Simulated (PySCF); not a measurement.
**Orbital levels and atomic charges: triphenylene (C18H12)**

System: triphenylene (C18H12), SMILES c1ccc2c(c1)c1ccccc1c1ccccc21.

Cartesian coordinates (Å):
```
  1 C     3.1032   -2.0496    0.3741
  2 C     2.1368   -3.0468    0.3481
  3 C     0.8120   -2.7071    0.2187
  4 C     0.3978   -1.3718    0.1087
  5 C     1.3804   -0.3577    0.1353
  6 C     2.7250   -0.7330    0.2682
  7 C     0.9884    1.0360    0.0246
  8 C     1.9366    2.0691    0.0488
  9 C     1.5735    3.3901   -0.0564
 10 C     0.2322    3.7259   -0.1876
 11 C    -0.7176    2.7336   -0.2122
 12 C    -0.3752    1.3776   -0.1087
 13 C    -1.3855    0.3348   -0.1348
 14 C    -2.7485    0.6380   -0.2672
 15 C    -3.7103   -0.3425   -0.2926
 16 C    -3.3359   -1.6756   -0.1860
 17 C    -2.0075   -2.0008   -0.0567
 18 C    -1.0046   -1.0207   -0.0279
 19 H     4.1469   -2.3083    0.4762
 20 H     2.4256   -4.0843    0.4301
 21 H     0.0880   -3.5053    0.2018
 22 H     3.4994    0.0159    0.2921
 23 H     2.9853    1.8421    0.1513
 24 H     2.3272    4.1639   -0.0366
 25 H    -0.0624    4.7616   -0.2705
 26 H    -1.7490    3.0278   -0.3139
 27 H    -3.0728    1.6623   -0.3514
 28 H    -4.7525   -0.0782   -0.3943
 29 H    -4.0855   -2.4526   -0.2056
 30 H    -1.7507   -3.0442    0.0242
```

Method: PBE0/def2-SVP, gas phase, PySCF, fitting set def2-universal-JFIT up to Ne and JKFIT beyond, grid level 1.

(1) Give the orbital energies near the gap.

(2) Give the partial charges of the non-hydrogen atoms.

## Answers

(1) 
```tsv
orbital	eV
HOMO-4	-8.18
HOMO-3	-8.17
HOMO-2	-6.92
HOMO-1	-6.37
HOMO	-6.37
LUMO	-1.08
LUMO+1	-1.08
LUMO+2	-0.87
LUMO+3	0.79
```

(2) 
```
atom  Mulliken    IAO  Hirshfeld
  C1      0.01  -0.14      -0.05
  C2      0.01  -0.14      -0.05
  C3     -0.06  -0.14      -0.05
  C4      0.04   0.00       0.00
  C5      0.04   0.00       0.00
  C6     -0.06  -0.14      -0.05
  C7      0.04   0.00       0.00
  C8     -0.06  -0.14      -0.05
  C9      0.01  -0.14      -0.05
 C10      0.01  -0.14      -0.05
 C11     -0.06  -0.14      -0.05
 C12      0.04   0.00       0.00
 C13      0.04   0.00       0.00
 C14     -0.06  -0.14      -0.05
 C15      0.01  -0.14      -0.05
 C16      0.01  -0.14      -0.05
 C17     -0.06  -0.14      -0.05
 C18      0.04   0.00       0.00
```

Run time: the TDDFT PBE0/def2-SVP run behind this (30 atoms in its input) took 73 s of wall time on one thread of Arm Neoverse V1, with a peak memory of 0.61 GiB. The host was shared with other jobs, which can slow a run.
